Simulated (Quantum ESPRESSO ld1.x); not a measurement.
Species: Mg3+. Configuration: [He] 2s2 2p5 (the NIST ground configuration). Method: Dirac Kohn-Sham, PW91, spin-unpolarised, spherical densities, point nucleus; open shells fill j = l - 1/2 first; computed with ld1.x of Quantum ESPRESSO 7.5.

Normalised radial functions P(r) = r R(r) (large component), r in bohr:

```
   r/bohr * 1s1/2, o 2s1/2 (the largest magnitude, 2.48, reaches the edge; | marks zero, & curves that meet)
 0.004641                             |o  *
 0.005668                             |o   *
 0.006923                             |o    *
 0.008456                             | o    *
  0.01033                             | o     *
  0.01261                             |  o      *
  0.01553                             |  o       *
  0.01897                             |  o         *
  0.02317                             |   o          *
   0.0283                             |    o            *
  0.03457                             |    o              *
  0.04256                             |     o               *
  0.05198                             |     o                  *
  0.06349                             |     o                   *
  0.07754                             |     o                    *
  0.09471                             |     o                    *
   0.1157                             |    o                    *
   0.1424                             |  o                   *
    0.174                             o                   *
   0.2125                          o  |               *
   0.2595                       o     |          *
    0.317                    o        |      *
   0.3872                 o           |   *
   0.4767               o             | *
   0.5822               o             |*
   0.7111                 o           *
   0.8686                   o         *
    1.061                      o      *
    1.296                         o   *
    1.595                           o *
    1.949                            o*
     2.38                             &
```

1s1/2: eigenvalue -1317.8 eV, 0 radial nodes, <r> = 0.131 bohr, 90 % of the charge inside 0.233 bohr. 2s1/2: eigenvalue -129.12 eV, 1 radial node at r = 0.179 bohr, <r> = 0.671 bohr, 90 % of the charge inside 1.06 bohr.

The calculation behind this needed 0.65 s of wall time on one thread of Intel Xeon at 2.6 GHz. The host was shared with other jobs, which can slow a run.
